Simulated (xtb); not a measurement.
H$_{4}$Al$_{2}$F$_{4}$N$_{2}$, singlet, geometry from GFN2-xTB (such geometries of metal compounds can be far from the true shape), atoms displaced at random by about 0.06 Å a coordinate; xtb with GFN2-xTB.

This input is right and runs as meant.

The xtb input:
```
$ xtb mol.xyz --gfn 2 --chrg 0 --uhf 0 --opt --json

# file mol.xyz
12

Al     1.33220166    -0.01521026    -0.11196667
Al    -1.34466672     0.09657490     0.06237933
N      0.00191514     1.45892425     0.02099527
H      0.05147074     1.98542337    -0.92345816
H     -0.03668040     2.03399291     0.81052181
F      2.07636500     0.06005476     1.42502530
F      2.21548671    -0.12860888    -1.49059680
N      0.02578225    -1.47347487    -0.02338120
H      0.03372161    -1.99290734    -0.77371922
H     -0.00074642    -1.96085153     0.83696906
F     -2.08266800     0.07221131     1.52362575
F     -2.12448803     0.06278463    -1.38345763
```

It converges to -29.41882 Eh.

Edit:
```diff
-$ xtb mol.xyz --gfn 2 --chrg 0 --uhf 0 --opt --json
+$ xtb mol.xyz --gfn 3 --chrg 0 --uhf 0 --opt --json
```

### Question
Predict the outcome of the edited job.

### Answer
--gfn 3 names no method. The program accepts it and gives the same energy as the correct input, -29.41882 Eh, so here the slip does no harm.

Edit:
```diff
-$ xtb mol.xyz --gfn 2 --chrg 0 --uhf 0 --opt --json
+$ xtb mol.xyz --gfn 2 --chrg 0 --uhf 0 --opt --iterations 3 --json
```

### Question
Predict the outcome of the edited job.

### Answer
--iterations 3 is too few SCF cycles. The run doesn't converge: `-1- scf: Self consistent charge iterator did not converge`.

Edit:
```diff
-$ xtb mol.xyz --gfn 2 --chrg 0 --uhf 0 --opt --json
+$ xtb mol.xyz --gfn 2 --chrg 0 --uhf 0 --opt --solvent --json
```

### Question
Predict the outcome of the edited job.

### Answer
An option is misspelt. The program ignores the option; the run is otherwise unchanged.
